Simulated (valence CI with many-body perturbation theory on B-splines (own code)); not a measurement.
Results of a calculation; reference values are marked as such.
**Sensitivity of CI+MBPT for Rn14+**

Method: configuration interaction combined with many-body perturbation theory (CI+MBPT): four valence electrons over a frozen Dirac-Fock core [Xe] 4f14, radial functions for each j: 6 s, 6 p, 5 d, 5 f, 1 g, with the one-electron correlation potential Σ1, the two-electron term Σ2, the three-electron term Σ3, Breit, model QED; selected CI, second order for the rest, scaled by the run's own slope (own B-spline code, finite nucleus).

No measured spectrum was set against this ion. As an estimate, terms of the open shell hold to 2 to 4 % of their energy, and close levels can change places. Only levels of the ground parity were solved; by the run's estimate the other parity begins above the list, which can be wrong where configurations are misplaced.

The reference run has the lowest level (5d3/2^4) J=0 and an ionisation energy of 294.339 eV. Its largest variational space holds 9998 state functions.

Levels are named by their leading jj configuration (3d3/2^4 stands for four electrons in 3d with j = 3/2), which in mixed levels can hold well under half, so a name can repeat and another be missing. Letters in brackets count levels of one name in rising energy.

Changed runs:
A. orbitals per symmetry with explicit Σ2 and valence Breit (the others get mean screening factors) 5 → 7
B. lowest core n in screening and Σ2 4 → 2
C. selection threshold (hartree) 2e-08 → 1e-06
D. scale of Σ1 1 → -1 (bad on purpose)

Excitation energies of the reference run in cm⁻¹, and shifts in cm⁻¹:

| Level | Reference | A | B | C | D |
| --- | --- | --- | --- | --- | --- |
| (5d3/2^3 5d5/2) J=1 | 32516 | +4.0 | +5.7 | +0.1 | -2030 |
| (5d3/2^3 5d5/2) J=2 | 48602 | +3.0 | +4.7 | -0.4 | -2533 |
| (5d3/2^3 5d5/2) J=4 | 51694 | -0.1 | +3.2 | -0.1 | -2111 |
| (5d3/2^3 5d5/2) J=3 | 55066 | +1.4 | +2.7 | -0.3 | -2471 |
| (5d3/2^2 5d5/2^2) J=0 | 80093 | +2.5 | +13 | +0.2 | -3941 |
| (5d3/2^2 5d5/2^2) J=4 [a] | 83808 | +3.4 | +10 | +0.8 | -4107 |
| (5d3/2^2 5d5/2^2) J=2 [a] | 85226 | -1.5 | +7.9 | -1.2 | -3605 |
| (5d3/2^2 5d5/2^2) J=3 [a] | 86626 | +1.9 | +7.0 | -0.3 | -3916 |
| (5d3/2^2 5d5/2^2) J=5 | 93703 | +0.9 | +7.6 | +0.4 | -4075 |
| (5d3/2^2 5d5/2^2) J=1 | 97015 | -1.5 | +10 | -1.6 | -4168 |
| (5d3/2^2 5d5/2^2) J=6 | 98953 | -0.3 | +7.7 | +1.0 | -4133 |
| (5d3/2^2 5d5/2^2) J=4 [b] | 104818 | -1.3 | +6.8 | -0.4 | -4179 |
| Ionisation energy (eV) | 294.339 | +0.00097 | -0.007 | +0.00014 | -4.002 |

Run times: 5 timed runs behind this needed 33 to 60 s of wall time each (median 36 s), on one thread of AMD EPYC 9R45 (Zen 5). The hosts were shared with other jobs, which can slow a run.
